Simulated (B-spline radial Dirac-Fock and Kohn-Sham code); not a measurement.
# Magnetic form factor of the 5f shell of Cm³⁺

System: Cm³⁺ in the configuration 1s2 2s2 2p6 3s2 3p6 3d10 4s2 4p6 4d10 4f14 5s2 5p6 5d10 5f6 6s2 6p6 7s1 (an excited configuration).

Input of the calculation (task.json; shells as n, l, electrons):

```json
{"items": [{
  "Z": 96,
  "q": 3,
  "cfg": [[1, 0, 2], [2, 0, 2], [2, 1, 6], [3, 0, 2], [3, 1, 6], [3, 2, 10], [4, 0, 2], [4, 1, 6], [4, 2, 10], [4, 3, 14], [5, 0, 2], [5, 1, 6], [5, 2, 10], [5, 3, 6], [6, 0, 2], [6, 1, 6], [7, 0, 1]],
  "A": 247,
  "rrms": 5.8153,
  "do": ["scatter"],
  "s": [0.0, 0.04, 0.05, 0.06, 0.08, 0.1, 0.12, 0.15, 0.19, 0.24, 0.3, 0.37, 0.47, 0.58, 0.73, 0.91, 1.14, 1.42, 1.78, 2.22, 2.77, 3.47, 4.34],
  "pz": [0, 0.1, 0.14, 0.2, 0.27, 0.38, 0.53, 0.74, 1.0, 1.5, 2.0, 2.8, 4.0, 5.5, 7.7, 11.0, 15.0, 21.0, 29.0, 41.0, 58.0],
  "hv_scatter": [1000, 5000, 8047.8, 10000, 17479.3, 20000, 100000, 200000]
}]}
```

Run with: `python xray_run.py task.json out`

Method: relativistic Hartree-Fock (Dirac-Fock) wave functions, averaged over the configuration. Computed with a radial B-spline solver. ⟨j_K⟩ is the integral of the 5f radial density with the spherical Bessel function j_K(4πsr), s = sin θ/λ.

| s (Å⁻¹) | ⟨j0⟩ | ⟨j2⟩ | ⟨j4⟩ | ⟨j6⟩ |
| --- | --- | --- | --- | --- |
| 0 | 1.0000 | 0.0000 | 0.0000 | 0.0000 |
| 0.04 | 0.9819 | 0.0072 | 0.0000 | 0.0000 |
| 0.05 | 0.9719 | 0.0111 | 0.0001 | 0.0000 |
| 0.06 | 0.9599 | 0.0159 | 0.0001 | 0.0000 |
| 0.08 | 0.9299 | 0.0276 | 0.0004 | 0.0000 |
| 0.1 | 0.8929 | 0.0417 | 0.0008 | 0.0000 |
| 0.12 | 0.8498 | 0.0578 | 0.0017 | 0.0000 |
| 0.15 | 0.7763 | 0.0842 | 0.0038 | 0.0001 |
| 0.19 | 0.6678 | 0.1206 | 0.0086 | 0.0005 |
| 0.24 | 0.5274 | 0.1620 | 0.0181 | 0.0015 |
| 0.3 | 0.3697 | 0.1985 | 0.0340 | 0.0041 |
| 0.37 | 0.2181 | 0.2180 | 0.0560 | 0.0098 |
| 0.47 | 0.0734 | 0.2076 | 0.0854 | 0.0222 |
| 0.58 | -0.0030 | 0.1650 | 0.1059 | 0.0386 |
| 0.73 | -0.0242 | 0.0956 | 0.1094 | 0.0579 |
| 0.91 | -0.0040 | 0.0337 | 0.0881 | 0.0687 |
| 1.14 | 0.0210 | -0.0005 | 0.0499 | 0.0632 |
| 1.42 | 0.0259 | -0.0030 | 0.0159 | 0.0425 |

Radial moments of the shell: ⟨r²⟩ = 1.547, ⟨r⁴⟩ = 4.463, ⟨r⁶⟩ = 22.35 in powers of bohr.
